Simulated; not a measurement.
Computed with an electronic-structure code on PBE0-D4/def2-TZVP structures; ΔE is electronic, products minus reactants. CCSD(T)/CBS is the MP2 limit (def2-TZVPP, def2-QZVPP) plus CCSD(T) − MP2 in def2-TZVPP, frozen cores. For Br outer-core shells are correlated without core-valence functions, which leaves a few kJ/mol of doubt a bond. Scalar relativity is left out up to krypton. Each species was taken in one conformer, which may not be the lowest. Close contacts that the SMILES don't draw, and that count in the energies: Br···B 2.47 Å in `CBCBr`.

`C[SiH]1C=N1` + `CBCBr` → `BrC[SiH]1C=N1` + `CBC`  (redistribution)

`C[SiH]1C=N1`:

Z-matrix (Å, degrees):
```
C
Si 1 1.855
H 1 1.093 2 110.6
H 1 1.091 2 110.2 3 120.1
H 1 1.093 2 111.0 3 -119.7
C 2 1.778 1 123.9 3 -136.3
N 2 1.793 1 119.4 3 -86.9
H 2 1.479 1 114.5 3 57.9
H 6 1.092 2 162.0 1 -80.8
```

`CBCBr`:

Cartesian coordinates in Å:
```
C 0.892 -0.995 -0.310
B -0.491 -0.295 -0.138
C -0.616 1.247 0.084
Br -0.683 0.883 2.026
H 0.941 -1.973 0.175
H 1.012 -1.191 -1.386
H 1.748 -0.395 0.006
H -1.512 -0.916 -0.220
H 0.253 1.881 -0.076
H -1.545 1.754 -0.159
```

`BrC[SiH]1C=N1`:

```xyz
9

Br   -1.061    2.180    1.258
C    -0.124    1.329   -0.225
Si   -0.434   -0.506   -0.113
C     0.828   -1.648    0.382
N     0.747   -1.606   -0.894
H     0.931    1.576   -0.127
H    -0.518    1.778   -1.136
H    -1.864   -0.858   -0.150
H     1.496   -2.245    1.004
```

`CBC`:

```xyz
10

C     0.829    0.938    0.584
B     0.112    0.137   -0.543
C    -0.896   -1.018   -0.267
H     0.292    1.898    0.650
H     1.861    1.207    0.344
H     0.785    0.483    1.576
H     0.352    0.424   -1.687
H    -1.726   -1.058   -0.977
H    -1.279   -1.063    0.755
H    -0.329   -1.948   -0.436
```

```csv
level,ΔE (eV)
MP2/def2-TZVPP,0.25
HF/def2-QZVPP,0.11
```

Question: What does CCSD(T)/CBS give? (An estimate is asked.)

Answer: Computed: +0.22 eV. The listed levels differ from it by 0.03, -0.11 eV.

Largest T1 diagnostic among the species: 0.014.

In def2-TZVPP, CCSD(T) changes the Hartree–Fock value by +0.12 eV (the triples alone add +0.02 eV) and MP2 changes it by +0.13 eV.

CCSD(T)/CBS has its own doubt, a few kJ/mol and more with outer-core shells, so smaller differences from it don't rank the levels.

Wall times of runs on species here (9 to 10 atoms): PBE0-D4/def2-TZVPP single point (4 runs), 2.3 to 3.3 s each on 2 to 4 threads; MP2/def2-QZVPP single point (4 runs), 16 to 23 s each on 2 to 4 threads; PBE0-D4/def2-TZVP relaxation (4 runs), 22 to 31 s each on 2 to 4 threads; CCSD(T)/def2-TZVPP single point (4 runs), 36 s to 1.9 min each on 2 to 4 threads; PBE0-D4/def2-TZVP vibrational analysis (2 runs), 88 to 94 s each on 2 threads. They ran on various Arm Neoverse and Intel Xeon processors (where recorded). Some hosts were shared, so the times are rough. The program was a development build.
